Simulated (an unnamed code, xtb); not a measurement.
One start, two levels: [H9Si4]+ (intended: bonds 9 H–Si, 3 Si–Si), bond Si2-H8 stretched by 1.4 A.

```xyz
13

Si    -1.1624     2.6835    -1.3100
Si    -0.9824     0.5038    -0.4411
Si     1.1514    -0.3314     0.2258
Si     1.0357    -2.2550     1.5651
H     -0.0951     3.3444    -2.0716
H     -2.1722     3.7601    -1.2817
H     -1.9973     0.6103     0.6318
H     -2.3476    -0.8722    -2.5685
H      1.8515    -0.4354    -1.0655
H      1.7380     0.8747     0.8389
H      1.4016    -1.8837     2.9288
H     -0.3539    -2.7248     1.5190
H      1.9327    -3.2747     1.0294
```
Charge +1, spin multiplicity 1.

With GFN2-xTB as run in xtb the first stationary point (minimum) lies 2.76 eV below the start; the intended bonds are there; point group C1.

**Question.** What does B3LYP (VWN5)/def2-TZVP, restricted as run in the unnamed code give from the same start?

**Answer.** A different structure: the first stationary point (minimum) lies 4.24 eV below the start; it rearranges (formed Si1–H10); point group C1.
Bond lengths (Å): Si1–Si2 2.329, Si1–H5 1.473, Si1–H6 1.474, Si1–H10 1.673, Si2–Si3 2.348, Si2–H7 1.471, Si2–H8 1.471, Si3–Si4 2.377, Si3–H9 1.480, Si3–H10 1.686, Si4–H11 1.476, Si4–H12 1.476, Si4–H13 1.475; angles (°): Si2–Si1–H5 121.4, Si2–Si1–H6 120.3, Si2–Si1–H10 90.9, H5–Si1–H6 116.3, H5–Si1–H10 97.4, H6–Si1–H10 95.5, Si1–Si2–Si3 71.0, Si1–Si2–H7 113.9, Si1–Si2–H8 115.2, Si3–Si2–H7 115.4, Si3–Si2–H8 115.1, H7–Si2–H8 117.7, Si2–Si3–Si4 127.0, Si2–Si3–H9 111.4 (the first ones only).  Bonds are judged by distance (1.2 times the sum of covalent radii, 1.32 for bridging hydrogen, 1.5 where pieces are held stiffly; atoms across a flat four-ring of two O, N, S or halogen bridges, and doubly bridged s-block atoms, are not joined).
